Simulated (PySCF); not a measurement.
A series of related molecules.

All values: PBE0/pcSseg-1 (PySCF) at GFN2-xTB geometries, gas phase, one conformer each.

Question: Rank by HOMO energy, lowest first.
A. `C1[C@H]([SiH2]O[SiH3])C[C@@H]1Cl`
B. `O([C@H]1C[C@@H]([SiH2]O[SiH3])C1)C=O`
C. `C(N)[C@H]1C[C@@H](C1)[SiH2]O[SiH3]`
D. `CC[C@H]1C[C@H]([SiH2]O[SiH3])C1`
E. `CO[C@H]1C[C@@H]([SiH2]O[SiH3])C1`

Answer: B (-7.96 eV), A (-7.80 eV), D (-7.64 eV), E (-7.13 eV), C (-6.67 eV).

All values together:

| SMILES | formula | μ (D) | HOMO (eV) | LUMO (eV) | lowest IAO charge (e) | highest IAO charge (e) | lowest Hirshfeld charge (e) | highest Hirshfeld charge (e) |
| --- | --- | --- | --- | --- | --- | --- | --- | --- |
| O=CO[C@H]1C[C@@H]([SiH2]O[SiH3])C1 | C5H12O3Si2 | 1.48 | -7.96 | 0.15 | -0.890 (O) | +1.015 (Si) | -0.300 (O) | +0.404 (Si) |
| CO[C@H]1C[C@@H]([SiH2]O[SiH3])C1 | C5H14O2Si2 | 1.40 | -7.13 | 0.28 | -0.890 (O) | +1.018 (Si) | -0.304 (O) | +0.403 (Si) |
| CC[C@H]1C[C@H]([SiH2]O[SiH3])C1 | C6H16OSi2 | 1.00 | -7.64 | 0.31 | -0.889 (O) | +1.014 (Si) | -0.304 (O) | +0.401 (Si) |
| [SiH3]O[SiH2][C@H]1C[C@@H](Cl)C1 | C4H11ClOSi2 | 1.77 | -7.80 | 0.18 | -0.890 (O) | +1.016 (Si) | -0.300 (O) | +0.405 (Si) |
| NC[C@H]1C[C@H]([SiH2]O[SiH3])C1 | C5H15NOSi2 | 0.47 | -6.67 | 0.24 | -0.889 (O) | +1.014 (Si) | -0.304 (O) | +0.401 (Si) |

Conformers: `[O:1]=[CH:2][O:3][C@H:4]1[CH2:5][C@@H:6]([SiH2:7][O:8][SiH3:9])[CH2:10]1` with O1–C2–O3–C4 0°, C2–O3–C4–C5 138°, C5–C6–Si7–O8 53°, O3–C4–C5–C6 128°, C4–C5–C6–Si7 -131°, C5–C6–C10–C4 11°, O3–C4–C10–C6 -127°; `[CH3:1][O:2][C@H:3]1[CH2:4][C@@H:5]([SiH2:6][O:7][SiH3:8])[CH2:9]1` with C1–O2–C3–C4 76°, C4–C5–Si6–O7 -178°, O2–C3–C4–C5 128°, C3–C4–C5–Si6 -133°, C4–C5–C9–C3 12°, O2–C3–C9–C5 -132°; `[CH3:1][CH2:2][C@H:3]1[CH2:4][C@H:5]([SiH2:6][O:7][SiH3:8])[CH2:9]1` with C1–C2–C3–C4 -175°, C4–C5–Si6–O7 -170°, C2–C3–C4–C5 134°, C3–C4–C5–Si6 103°, C4–C5–C9–C3 14°, C2–C3–C9–C5 -134°; `[SiH3:1][O:2][SiH2:3][C@H:4]1[CH2:5][C@@H:6]([Cl:7])[CH2:8]1` with O2–Si3–C4–C5 -52°, Si3–C4–C5–C6 135°, C4–C5–C6–Cl7 -134°, C5–C6–C8–C4 14°, Si3–C4–C8–C6 -135°; `[NH2:1][CH2:2][C@H:3]1[CH2:4][C@H:5]([SiH2:6][O:7][SiH3:8])[CH2:9]1` with H–N1–C2–C3 -60° and 58°, N1–C2–C3–C4 -174°, C4–C5–Si6–O7 66°, C5–Si6–O7–Si8 -18°, C2–C3–C4–C5 132°, C3–C4–C5–Si6 104°, C4–C5–C9–C3 12°, C2–C3–C9–C5 -132°.

Timing: 5 timed runs behind this (PBE0/pcSseg-1 NMR shielding; inputs of 19 to 25 atoms) took 79 s to 1.7 min of wall time each (median 93 s), on one thread of Arm Neoverse N1 or Arm Neoverse V2. The hosts were shared, so the times are rough.
